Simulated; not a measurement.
Reactions of C₂H₁₀AlNSi (`[CH3][AlH][NH]C[SiH3]`).

Isolated molecules relaxed with PBE0-D4/def2-TZVP; ΔE leaves out vibrations. CBS: MP2 limit from def2 TZ/QZ plus the TZ coupled-cluster correction, frozen cores. This one scheme is used for every species. DFT in def2-TZVPP. B3LYP here is the variant with VWN-RPA as its local correlation; programs differ in this. Elements past krypton have def2 core potentials. For Ge, I outer-core shells are correlated without core-valence functions, which leaves a few kJ/mol of doubt a bond. Scalar relativity is left out up to krypton. Each species was taken in one conformer, which may not be the lowest.

| reaction | CCSD(T)/CBS(def2) (eV) |
| --- | --- |
| `[CH3][AlH][NH]C[SiH3]` + `C=C(S)I` → `[SiH3]C[NH][AlH][SH]` + `C=C(C)I` | -1.39 |
| `[CH3][AlH][NH]C[SiH3]` + `[NH2][AlH2]` → `[CH3][AlH][NH][AlH2]` + `NC[SiH3]` | -0.01 |
| `[CH3][AlH][NH]C[SiH3]` + `CBN` → `CB[NH][AlH][CH3]` + `NC[SiH3]` | ? |
| `[CH3][AlH][NH]C[SiH3]` + `FCS` → `[CH3][AlH][S]CF` + `NC[SiH3]` | -0.19 |
| `[CH3][AlH][NH]C[SiH3]` + `[SiH3]S` → `[CH3][AlH][SiH2]S` + `NC[SiH3]` | 0.99 |
| `[CH3][AlH][NH]C[SiH3]` + `[SH][GeH3]` → `[CH3][AlH][S][GeH3]` + `NC[SiH3]` | ? |

Question: Fill in the missing values. (An estimate is asked.)

Answer: Computed: `[CH3][AlH][NH]C[SiH3]` + `CBN` → `CB[NH][AlH][CH3]` + `NC[SiH3]`: +0.19 eV; `[CH3][AlH][NH]C[SiH3]` + `[SH][GeH3]` → `[CH3][AlH][S][GeH3]` + `NC[SiH3]`: -0.33 eV.

Largest T1 diagnostic: 0.012, for `[SiH3]C[NH][AlH][SH]`.

Wall-clock times of runs on species here (6 to 15 atoms): PBE0-D4/def2-TZVPP single point (15 runs), 1.4 to 4.8 s each; PBE0-D4/def2-TZVP relaxation (15 runs), 7.5 s to 2.1 min each; PBE0-D4/def2-TZVP vibrational analysis (11 runs), 28 s to 3.6 min each; CCSD(T)/def2-TZVPP single point (15 runs), 8 s to 8.9 min each. They ran on 2 to 4 threads of various Arm Neoverse and Intel Xeon processors (where recorded). Some hosts were shared with other jobs. The program was a development build.
